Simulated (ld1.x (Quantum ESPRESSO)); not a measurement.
## Scattering properties, TM potential for Cm (Z = 96)

Cm (Z = 96), norm-conserving Troullier–Martins (Kleinman–Bylander form), made with ld1.x (Quantum ESPRESSO) 7.5 (LDA (PZ), scalar-relativistic). Core [Xe] 4f14 5d10, reference 5f7 6s2 6p6 6d1 7s2 7p0. Waves: 6p (bound): rc 1.55 bohr; 6d (bound): rc 2.50 bohr; 5f (bound): rc 1.60 bohr; 6s (bound): rc 1.45 bohr. Local part: the s channel. Core correction: Bessel-smoothed model core, default radius (core density twice the valence density).

Occupied shells without a wave of their own: 7s. They enter only through the test configuration that unscreens the potential, and ld1.x also counts them in the model core charge.

The phase is arctan(r·u′/u) with u = r·R(r), unwrapped; energies in Ry, scanned from -6 to 5 Ry. A pole is an energy at which the radial function vanishes at the test radius. The pseudo phase is shifted by a multiple of π to meet the all-electron one at the reference energy, and phase errors are pseudo minus all-electron; the curves can meet again beyond the range given. Levels narrower than the energy grid can be missing from the lists of poles.

```tsv
channel	radius (bohr)	reference energy (Ry)	poles, all-electron	poles, pseudo	unbroken range about the reference energy with phases within 0.05 rad	phase error 1 Ry above the reference energy (rad)
s	2.70	-4.14	-4.04, 3.47	-4.04, 3.26	below -0.1	-0.000
p	2.70	-1.92	-1.55	-1.55	below 1.3	-0.001
d	2.70	-0.16	1.30	1.27	below 3.1	-0.003
f	2.70	-0.51	-0.40, 4.91	-0.40	below 1.8	+0.002
```

ld1.x takes every shell without a wave as core, so the model core holds the 7s electrons as well and exchange and correlation see them twice. This cancels in the reference configuration, but the file is broken for other ones, and its errors say nothing about a proper core correction.

Phases in the s channel:

```csv
E (Ry),all-electron,pseudo
-6.00,1.391,1.391
-5.74,1.383,1.383
-5.48,1.374,1.374
-5.22,1.362,1.362
-4.96,1.345,1.345
-4.70,1.313,1.313
-4.44,1.222,1.222
-4.18,-1.026,-1.027
-3.92,-1.658,-1.658
-3.66,-1.722,-1.722
-3.40,-1.751,-1.752
-3.14,-1.773,-1.773
-2.88,-1.792,-1.792
-2.62,-1.811,-1.812
-2.36,-1.832,-1.833
-2.10,-1.856,-1.857
-1.84,-1.884,-1.885
-1.58,-1.918,-1.920
-1.32,-1.962,-1.965
-1.06,-2.021,-2.026
-0.80,-2.104,-2.113
-0.54,-2.230,-2.246
-0.28,-2.434,-2.465
-0.02,-2.778,-2.837
0.24,-3.286,-3.369
0.50,-3.775,-3.845
0.76,-4.095,-4.142
1.02,-4.284,-4.317
1.28,-4.402,-4.427
1.54,-4.481,-4.502
1.80,-4.538,-4.556
2.06,-4.581,-4.597
2.32,-4.615,-4.630
2.58,-4.643,-4.657
2.84,-4.666,-4.680
3.10,-4.687,-4.701
3.36,-4.705,-4.719
3.62,-4.722,-4.737
3.88,-4.737,-4.753
4.14,-4.752,-4.770
4.40,-4.767,-4.787
4.66,-4.782,-4.804
4.92,-4.797,-4.823
```

Cost: the run behind this took 2.8 s of wall time on one thread (processor not recorded).
